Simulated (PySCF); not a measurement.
Isomers of C3H11NSi2, from PBE0-D3(BJ)/def2-SVP geometry optimisation, gas phase (PySCF). One conformer each, no zero-point energy, no frequencies.

Problem. Which is lowest in electronic energy at this level?
A. `[CH3:1][NH:2][SiH2:3]/[CH:4]=[CH:5]/[SiH3:6]` with C1–N2–Si3–C4 160°, N2–Si3–C4–C5 124°: A = 8951, B = 682.8, C = 658.1 MHz, dipole 1.28 D
B. `[SiH3:1][SiH2:2][NH:3][CH:4]1[CH2:5][CH2:6]1` with Si1–Si2–N3–C4 175°, Si2–N3–C4–C5 -138°: A = 6430, B = 908.2, C = 865.3 MHz, dipole 1.16 D
C. `[CH2:1]=[C:2]([CH3:3])[SiH2:4][NH:5][SiH3:6]` with C1–C2–Si4–N5 -2°, C2–Si4–N5–Si6 -83°: A = 4491, B = 1137, C = 996.3 MHz, dipole 0.91 D
D. `[NH2:1][Si@H:2]1[CH2:3][CH2:4][CH2:5][SiH2:6]1` with H–N1–Si2–C3 72° and -148°, N1–Si2–C3–C4 80°, Si2–C3–C4–C5 55°, C3–C4–C5–Si6 -52°, C4–C5–Si6–Si2 23°: A = 2948, B = 2020, C = 1473 MHz, dipole 1.14 D
E. `[CH3:1][Si@@H:2]1[CH2:3][CH2:4][SiH2:5][NH:6]1` with C1–Si2–C3–C4 -149°, Si2–C3–C4–Si5 36°, C3–C4–Si5–N6 -27°, C4–Si5–N6–Si2 7°: A = 4057, B = 1698, C = 1347 MHz, dipole 0.80 D
F. `[NH2:1][CH2:2][SiH:3]1[CH2:4][SiH2:5][CH2:6]1` with H–N1–C2–Si3 170° and -72°, N1–C2–Si3–C4 -54°, C2–Si3–C4–Si5 105°, Si3–C4–Si5–C6 8°, C4–Si5–C6–Si3 -8°, C2–Si3–C6–Si5 -104°: A = 3409, B = 1693, C = 1582 MHz, dipole 1.86 D

Solution. E. That is `[SiH2]1CC[Si@@H](C)N1`, 23.6 kcal/mol below the next.

| SMILES | mapped SMILES | E (Eh) | relative (kcal/mol) | relative (kJ/mol) | dipole (D) |
| --- | --- | --- | --- | --- | --- |
| C[Si@@H]1CC[SiH2]N1 | [CH3:1][Si@@H:2]1[CH2:3][CH2:4][SiH2:5][NH:6]1 | -753.99829 | 0.0 | 0.0 | 0.80 |
| N[Si@H]1CCC[SiH2]1 | [NH2:1][Si@H:2]1[CH2:3][CH2:4][CH2:5][SiH2:6]1 | -753.96075 | 23.6 | 98.6 | 1.14 |
| C=C(C)[SiH2]N[SiH3] | [CH2:1]=[C:2]([CH3:3])[SiH2:4][NH:5][SiH3:6] | -753.93869 | 37.4 | 156.5 | 0.91 |
| NC[SiH]1C[SiH2]C1 | [NH2:1][CH2:2][SiH:3]1[CH2:4][SiH2:5][CH2:6]1 | -753.92779 | 44.2 | 185.1 | 1.86 |
| CN[SiH2]/C=C/[SiH3] | [CH3:1][NH:2][SiH2:3]/[CH:4]=[CH:5]/[SiH3:6] | -753.90202 | 60.4 | 252.8 | 1.28 |
| [SiH3][SiH2]NC1CC1 | [SiH3:1][SiH2:2][NH:3][CH:4]1[CH2:5][CH2:6]1 | -753.89969 | 61.9 | 258.9 | 1.16 |

As drawn, the lowest has an Si–C bond, which the highest lacks; the highest has a three-membered ring and an Si–Si bond, which the lowest lacks.

Timing: 6 timed runs behind this (PBE0-D3(BJ)/def2-SVP geometry optimisation; inputs of 17 atoms) took 45 s to 4 min of wall time each (median 2.6 min), on one thread of Arm Neoverse N1 or Arm Neoverse V1 (where recorded). Some hosts were shared with other jobs, which can slow a run.
